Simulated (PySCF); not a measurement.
The aim was a calculation of F₃OTa (SMILES [O]=[Ta]([F])([F])[F]), singlet, geometry from GFN2-xTB (such geometries of metal compounds can be far from the true shape) (core potentials on Ta) with HF/def2-SV(P) (PySCF).

The PySCF input:
```python
from pyscf import gto, scf

mol = gto.M(
    atom='''
Ta    0.016939    0.009075   -0.019553
O     1.067821    0.572063   -1.232560
F     0.970074   -0.956009    1.218615
F    -1.269464   -1.064294   -0.771854
F    -0.787181    1.438195    0.807440
''',
    basis='6-311g**',
    charge=0,
    spin=0,
    verbose=5,
)

mf = scf.RHF(mol)
mf.kernel()
mf.analyze()
```

Output, abridged:

```
Traceback (most recent call last):
  File "site-packages/pyscf/gto/basis/__init__.py", line 718, in load
  File "site-packages/pyscf/gto/basis/parse_nwchem.py", line 102, in load
pyscf.lib.exceptions.BasisNotFoundError: Basis set not found for Ta

During handling of the above exception, another exception occurred:

Traceback (most recent call last):
  File "site-packages/pyscf/gto/basis/__init__.py", line 737, in load
  File "site-packages/basis_set_exchange/api.py", line 246, in get_basis
KeyError: 'Element ta (Z=73) not found in basis 6-311g** version 0'

During handling of the above exception, another exception occurred:

Traceback (most recent call last):
  File "input.py", line 3, in <module>
  File "site-packages/pyscf/gto/mole.py", line 119, in M
  File "site-packages/pyscf/gto/mole.py", line 2563, in build
  File "site-packages/pyscf/gto/mole.py", line 458, in format_basis
  File "site-packages/pyscf/gto/mole.py", line 493, in converter
  File "site-packages/pyscf/gto/mole.py", line 486, in load
  File "site-packages/pyscf/gto/basis/__init__.py", line 740, in load
pyscf.lib.exceptions.BasisNotFoundError: Basis set not found for Ta in 6-311g**
```

### Question
Diagnose this run.

### Answer
6-311G** has no functions for one of the elements. The program stops before any SCF cycle: `pyscf.lib.exceptions.BasisNotFoundError: Basis set not found for Ta in 6-311g**`. Mend: use a set that covers all elements, such as def2-SV(P).
```diff
 ''',
-    basis='6-311g**',
+    basis='def2-sv(p)',
+    ecp={'Ta': 'def2-sv(p)'},
     charge=0,
```
The mended run converges to -429.45620 Eh.
